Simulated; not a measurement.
Basis-set extrapolation for `C=COCc1ccccc1` (PBE0-D4/def2-TZVP geometry, frozen core). Multiplicity 1, RHF reference.

```json
{"": "HF", "def2-TZVPP": "-421.621463", "def2-QZVPP": "-421.639699"}
{"": "MP2 correlation", "def2-TZVPP": "-1.665498", "def2-QZVPP": "-1.774999"}
{"": "CCSD(T) correlation", "def2-TZVPP": "-1.795547", "def2-QZVPP": "not run"}
```

Energies in hartree. Use E(X) = E(∞) + A·exp(−7.88·√X) for Hartree–Fock and E(X) = E(∞) + B·X^(−2.97) for correlation, with X = 3 and 4, and add CCSD(T) minus MP2 of the smaller set to the MP2 limit.

**Question.** What is the CCSD(T) energy at the basis-set limit?

**Answer.** HF limit: -421.639699 + (-0.018236) × 0.13774 = -421.64221. MP2 limit: -1.774999 + (-0.109501) × 0.74074 = -1.85611. Higher-order term: -1.795547 − (-1.665498) = -0.13005. Total: -423.62837 hartree, 554.9 kJ/mol below CCSD(T)/def2-TZVPP.

Wall times of runs on this molecule (20 atoms): PBE0-D4/def2-TZVPP single point, 2.7 s; CCSD(T)/def2-TZVPP single point, 31 s. They ran on one NVIDIA H100 GPU, with 6 threads (processor not recorded). Some GPUs were shared, so the times are rough. The program was a development build.
